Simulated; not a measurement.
Results of a calculation; reference values are marked as such.
The bohrium ion Bh9+, configuration [Rn] 5f12 (the NIST ground configuration).

Code: a radial shooting solver on a logarithmic mesh with Libxc functionals. Model: scalar-relativistic Kohn-Sham, PBE, spin-polarised, spherical densities, finite nucleus; open shells are filled with parallel spins first (spin-orbit coupling, left out, can overturn this in heavy ions); Fermi nuclear charge, rms radius 5.97 fm (estimated from 0.836 A^(1/3) + 0.57 fm).

Energy parts (eV):
| part | energy |
|---|---|
| total | -1128158.27 |
| kinetic | 1439026.33 |
| electron-nucleus | -2944538.02 |
| Hartree | 394221.66 |
| exchange-correlation | -16868.23 |

Orbitals (lengths in bohr, moments of r in powers of bohr; r(90%) holds 90 % of the orbital's charge):
\begin{tabular}{lrrrrrr}
orbital & occ. & eigenvalue (eV) & <1/r> & <r^2> & r(90%) & <r^4> \\ \hline
1s up & 1 & -170004.3 & 166.8 & 0.0001649 & 0.0202 & 8.308e-08 \\
1s down & 1 & -170004.3 & 166.8 & 0.0001649 & 0.0202 & 8.308e-08 \\
2s up & 1 & -33957.95 & 39.42 & 0.002412 & 0.0707 & 0.00001044 \\
2s down & 1 & -33957.93 & 39.42 & 0.002412 & 0.0707 & 0.00001044 \\
2p up & 3 & -26351.93 & 29.47 & 0.002397 & 0.0725 & 0.00001160 \\
2p down & 3 & -26351.91 & 29.47 & 0.002397 & 0.0725 & 0.00001160 \\
3s up & 1 & -9081.732 & 14.21 & 0.01559 & 0.172 & 0.0003689 \\
3s down & 1 & -9081.272 & 14.21 & 0.01559 & 0.172 & 0.0003689 \\
3p up & 3 & -7037.008 & 11.50 & 0.01808 & 0.187 & 0.0005118 \\
3p down & 3 & -7036.501 & 11.50 & 0.01808 & 0.187 & 0.0005118 \\
3d up & 5 & -5670.186 & 10.43 & 0.01533 & 0.177 & 0.0004075 \\
3d down & 5 & -5669.778 & 10.43 & 0.01533 & 0.177 & 0.0004074 \\
4s up & 1 & -2621.309 & 6.230 & 0.06993 & 0.356 & 0.006964 \\
4s down & 1 & -2621.016 & 6.229 & 0.06993 & 0.356 & 0.006964 \\
4p up & 3 & -1957.958 & 5.193 & 0.08626 & 0.397 & 0.01075 \\
4p down & 3 & -1957.722 & 5.193 & 0.08625 & 0.397 & 0.01075 \\
4d up & 5 & -1437.111 & 4.663 & 0.09300 & 0.419 & 0.01310 \\
4d down & 5 & -1436.840 & 4.663 & 0.09298 & 0.419 & 0.01309 \\
4f up & 7 & -935.3223 & 4.315 & 0.08535 & 0.414 & 0.01235 \\
4f down & 7 & -934.8848 & 4.315 & 0.08533 & 0.414 & 0.01234 \\
5s up & 1 & -747.4269 & 2.930 & 0.2749 & 0.697 & 0.1048 \\
5s down & 1 & -746.1763 & 2.933 & 0.2746 & 0.697 & 0.1046 \\
5p up & 3 & -529.3832 & 2.441 & 0.3615 & 0.804 & 0.1839 \\
5p down & 3 & -527.8456 & 2.443 & 0.3612 & 0.803 & 0.1837 \\
5d up & 5 & -343.3343 & 2.081 & 0.4685 & 0.927 & 0.3216 \\
5d down & 5 & -341.6817 & 2.081 & 0.4685 & 0.927 & 0.3219 \\
5f up & 7 & -170.7004 & 1.645 & 0.7163 & 1.18 & 0.8424 \\
5f down & 5 & -169.1254 & 1.643 & 0.7199 & 1.19 & 0.8536 \\
6s up & 1 & -226.9079 & 1.338 & 1.139 & 1.42 & 1.789 \\
6s down & 1 & -225.7414 & 1.334 & 1.143 & 1.42 & 1.804 \\
6p up & 3 & -166.5295 & 1.081 & 1.637 & 1.71 & 3.717 \\
6p down & 3 & -165.7384 & 1.077 & 1.646 & 1.71 & 3.758 \\
\end{tabular}

The highest occupied level is 6p down at -165.74 eV. The electron density at the nucleus is 2.567e+07 e/bohr^3 (large components only). For comparison, the ionisation energy in NIST's Atomic Spectra Database is 178 eV (theoretical). In exact Kohn-Sham theory the highest level is minus the ionisation energy, but local and semilocal functionals leave it too shallow, through self-interaction and a potential that decays too fast; potentials with the right tail come closer. Spin moment in Bohr magnetons: 2. The spin density at the nucleus is -14.78 e/bohr^3 (1s 0.03, 2s -3.99, 3s -27.50, 4s 25.38, 5s -68.02, 6s 59.32). Summed over all electrons, <r^2> = 31.24 bohr^2, which gives a Langevin (diamagnetic) susceptibility term of -24.7 x 10^-6 cm^3/mol.

Time and hardware: the calculation behind this took 0.35 s on one thread (processor not recorded).
